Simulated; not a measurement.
Born–Oppenheimer molecular dynamics of FGe2H5 (8 atoms, charge 0, multiplicity 1). It starts from a relaxed structure.

Method: RKS BLYP-D4/def2-SVP.

| Item | Value |
| --- | --- |
| ensemble | NVE (velocity Verlet) |
| time step | 0.5 fs |
| steps asked | 166 |
| starting velocities drawn for | 2000 K |
| seed | 714802 |

First frame:

```xyz
8
Properties=species:S:1:pos:R:3
Ge 0.038 0.030 0.058
H -0.336 -0.333 1.528
H 1.587 0.114 -0.106
Ge -1.156 1.996 -0.810
H -2.689 1.779 -0.704
H -0.766 3.252 0.022
H -0.777 2.240 -2.296
F -0.483 -1.350 -0.932
```

Problem. What does the run give?

Solution. The run went to its last step.

```yaml
steps_done: 166
time_covered: 83 fs
mean_temperature_over_the_second_half: 976 K
spread_of_the_potential_energy_over_the_second_half: 15.3 meV per atom
mean_potential_energy_of_the_second_half_above_the_start: 99.6 meV per atom
```

The conserved energy stayed within 0.5 meV per atom of its start (net change 0.35 meV per atom), so the integration is sound. Over the second half the temperature averaged 0.49 of the 2000 K drawn at the start: a run that starts near a minimum puts about half its kinetic energy into the potential. A run of 0.083 ps of so small a system gives no equilibrium averages.

Problem. What happens to the structure?

Solution. The same pairs are bonded in the first frame and the last. Pairs count as bonded within 1.25 times the sum of covalent radii (0.12 Å more for H–H). Another seed would give other details.

Problem. How do temperature and energy run in time?

Solution. 
```csv
time (fs),T (K),potential energy less start (eV),conserved less start (meV/atom)
0,2000,0.000,0.00
2.5,1601,0.313,0.39
5,1298,0.547,0.38
7.5,1226,0.602,0.29
10,1040,0.747,0.28
12.5,748,0.975,0.41
15,858,0.888,0.32
17.5,1001,0.776,0.10
20,620,1.074,0.47
22.5,648,1.051,0.30
25,724,0.992,0.30
27.5,710,1.003,0.27
30,562,1.118,0.37
32.5,755,0.968,0.28
35,960,0.808,0.14
37.5,729,0.989,0.41
40,800,0.933,0.31
42.5,936,0.828,0.33
45,1122,0.683,0.26
47.5,1179,0.639,0.32
50,1299,0.545,0.23
52.5,1261,0.575,0.26
55,1075,0.720,0.35
57.5,1017,0.765,0.30
60,932,0.831,0.35
62.5,916,0.843,0.27
65,827,0.913,0.36
67.5,921,0.838,0.19
70,850,0.894,0.30
72.5,757,0.967,0.34
75,795,0.937,0.31
77.5,838,0.904,0.34
80,927,0.834,0.25
82.5,947,0.820,0.39
```

Time of the run: 2.1 min on 4 threads of Arm Neoverse V2, with other jobs on the host, peak memory 0.15 GiB.
